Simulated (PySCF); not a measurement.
One of the candidates below gave these computed data.

All candidates are C6H7NOSi.

* 1H NMR: chemical shifts (computed TMS as zero) by class: 9.92 (1 H), 4.20 (3 H), 2.19 (3 H) ppm [GIAO PBE0/pcSseg-1]
* Polarisability: 103.1 au [PBE0/def2-SVPD]
* UV, strongest line: among the 8 lowest singlet transitions: S5 at 6.34 eV (196 nm, f = 0.046) [TDDFT PBE0/def2-SVPD]
* UV, first state: lowest singlet excitation: 4.23 eV (293 nm, f = 0.002) [TDDFT PBE0/def2-SVPD]
* NMR, other nuclei: isotropic shieldings of nuclei other than C and H, by class: -38 (1 N), -362 (1 O), 394 (1 Si) ppm [GIAO PBE0/pcSseg-1]
* 13C NMR: chemical shifts (computed TMS as zero) by class: 201.3 (1 C), 119.0 (1 C), 93.8 (1 C), 76.2 (1 C), 31.9 (1 C), 4.8 (1 C) ppm [GIAO PBE0/pcSseg-1]
* Dipole: 5.79 D [PBE0/def2-SVPD]
* Rotational structure: rotational constants A, B, C: 1.750, 0.879, 0.842 GHz [GFN2-xTB]

The electronic properties come from PySCF, for the isolated species, density fitting. Levels stand in brackets. Isolated species at its GFN2-xTB geometry (one conformer only). GFN2-xTB frequencies show an imaginary mode (40i cm⁻¹), so this geometry is no minimum at that level. NMR classes are plain means over equivalent atoms (diastereotopic ones count apart unless rotation or inversion swaps them), as if these changed places fast.

Question: Which candidate is it?
A. `CN[SiH2]C#CC#CC=O`
B. `C[SiH2]c1ccc(C#N)o1`
C. `CC#C[C@@]([SiH3])(C#N)C=O`
D. `C#CC#C[SiH2]N(C)C=O`
E. `N#C/C=C1\CC=C[SiH2]O1`

Answer: C. It is `CC#C[C@@]([SiH3])(C#N)C=O`. Numbering: `[CH3:1][C:2]#[C:3][C@@:4]([SiH3:5])([C:6]#[N:7])[CH:8]=[O:9]`. Its formula, C6H7NOSi, gives 5 degrees of unsaturation: 0 rings and 5 π bonds in the structure found. 6 carbons fall into 6 classes; from least to most shielded: aldehyde carbon [C8] (201.3 ppm), nitrile carbon [C6] (119.0 ppm), alkyne carbon [C2] (93.8 ppm), alkyne carbon [C3] (76.2 ppm), sp3 carbon bound to silicon [C4] (31.9 ppm), propargylic carbon [C1] (4.8 ppm). Hydrogen classes from least to most shielded: 1 H on an aldehyde carbon, C8 (9.92 ppm), 3 H on an SiH3 silicon, Si5 (4.20 ppm), 3 H on a propargylic carbon, C1 (2.19 ppm). The other shieldings belong to: -38 ppm, nitrile nitrogen [N7]; -362 ppm, aldehyde oxygen [O9]; 394 ppm, SiH3 silicon [Si5]. The optimised geometry has point group C1 and is an asymmetric top.

The others, at the same levels:
- `C#CC#C[SiH2]N(C)C=O` fails: its computed 13C shifts are 173.0 (1 C), 101.6 (1 C), 83.7 (1 C), 74.7 (1 C), 73.9 (1 C), 31.1 (1 C) ppm, 1H shifts are 8.23 (1 H), 5.02 (2 H), 3.13 (3 H), 1.42 (1 H) ppm and rotational constant A is 4.226 GHz (against 1.750 GHz).
- `CN[SiH2]C#CC#CC=O` fails: its computed 13C shifts are 181.0 (1 C), 105.3 (1 C), 94.6 (1 C), 89.7 (1 C), 75.5 (1 C), 31.7 (1 C) ppm, 1H shifts are 9.55 (1 H), 5.11 (2 H), 2.81 (3 H), -0.04 (1 H) ppm and rotational constant A is 5.974 GHz (against 1.750 GHz).
- `N#C/C=C1\CC=C[SiH2]O1` fails: its computed 13C shifts are 177.2 (1 C), 155.7 (1 C), 130.1 (1 C), 122.4 (1 C), 83.6 (1 C), 35.8 (1 C) ppm, 1H shifts are 7.39 (1 H), 6.20 (1 H), 5.36 (2 H), 4.82 (1 H), 3.50 (2 H) ppm and rotational constant A is 3.410 GHz (against 1.750 GHz).
- `C[SiH2]c1ccc(C#N)o1` fails: its computed 13C shifts are 166.4 (1 C), 138.1 (1 C), 132.1 (1 C), 129.2 (1 C), 116.8 (1 C), -6.4 (1 C) ppm, 1H shifts are 7.37 (1 H), 7.09 (1 H), 4.69 (2 H), 0.48 (3 H) ppm and rotational constant A is 3.083 GHz (against 1.750 GHz).

Each candidate is one conformer, not necessarily the lowest. The conformers computed, where there is a choice (atom-mapped SMILES and torsion angles):
- `[CH3:1][C:2]#[C:3][C@@:4]([SiH3:5])([C:6]#[N:7])[CH:8]=[O:9]`: C3–C4–C8–O9 -169°
- `[CH:1]#[C:2][C:3]#[C:4][SiH2:5][N:6]([CH3:7])[CH:8]=[O:9]`: C4–Si5–N6–C7 0°, Si5–N6–C8–O9 0°
- `[CH3:1][NH:2][SiH2:3][C:4]#[C:5][C:6]#[C:7][CH:8]=[O:9]`: C1–N2–Si3–C4 175°
- `[CH3:1][SiH2:2][c:3]1[cH:4][cH:5][c:6]([C:7]#[N:8])[o:9]1`: C1–Si2–C3–C4 -128°

Time and hardware: 10 timed runs behind this (inputs of 16 atoms) took 50 s to 2.3 min of wall time each (median 83 s), on one thread of various AMD EPYC and Arm Neoverse processors. Among them: PBE0/pcSseg-1 NMR shielding (5 runs), 50 to 76 s each; TDDFT PBE0/def2-SVPD, 1.9 min. Each time covers all that its run computed. The hosts were shared with other jobs.
